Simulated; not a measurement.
```yaml
crystal:
  periodic: [false, false, false]
  atoms:
    - {symbol: Cd, position_ang: [-0.472798, -0.037178, 0.105334]}
    - {symbol: C, position_ang: [-0.311778, -0.299382, 2.103716]}
    - {symbol: C, position_ang: [0.587883, -0.732792, 2.696107]}
    - {symbol: H, position_ang: [-1.279087, 0.033010, 2.500860]}
    - {symbol: H, position_ang: [1.453429, -0.979404, 2.356528]}
    - {symbol: H, position_ang: [0.521138, -0.652324, 3.936059]}
    - {symbol: C, position_ang: [-0.498221, -0.092183, -2.057481]}
    - {symbol: C, position_ang: [0.124298, 0.848378, -2.934198]}
    - {symbol: H, position_ang: [-1.200341, -0.833023, -2.806633]}
    - {symbol: H, position_ang: [0.607185, 1.827026, -2.367402]}
    - {symbol: H, position_ang: [0.308970, 0.903619, -3.859003]}
basis:
  gaussian: {orbitals: def2-SVPD}
hamiltonian: {xc: {name: PBE0}}
correlation: {method: rpa, electrons: outside_noble_gas}
```

```sh
$ dft run in.yaml --threads 4 --pin off --events-out ev --progress --plain --max-ram 3916MiB
```

It prints (some lines left out):

```
Functional definition: PBE0
1619 factors; integrals over basis functions are off by at most 1.1e-3 eV
mean field evaluation 1: about -8783.0321 eV, gradient 6.8e1 eV
mean field evaluation 2: about -8783.1900 eV, gradient 6.8e1 eV
mean field evaluation 4: about -8795.1267 eV, gradient 1.0e1 eV
mean field evaluation 8: about -8795.3979 eV, gradient 4.6e-1 eV
mean field evaluation 16: about -8795.4058 eV, gradient 2.2e-4 eV
mean field -8795.40581534 eV, -323.2252019736 hartree, gradient 6.0e-6 eV, S^2 0.000000; 0 other end points of the search recorded, 0 dependent functions left out
8 core orbitals not correlated: weight in the atoms' cores, before any rotation towards them, 1.000 or more for the frozen orbitals, at most 0.000 for the correlated occupied ones
reference -8746.20096498 eV, -321.4169570749 hartree; 17, 17 occupied and 137, 137 virtual orbitals, 1619 factors
Total energy: -8778.64113838 eV, -322.6091114587 hartree
```

Run time 4.7 s (4 threads of Arm Neoverse V1 on a shared host).

In the def2 sets Cd takes a core potential; there is no spin–orbit coupling. Correlated methods freeze 8 core orbitals.
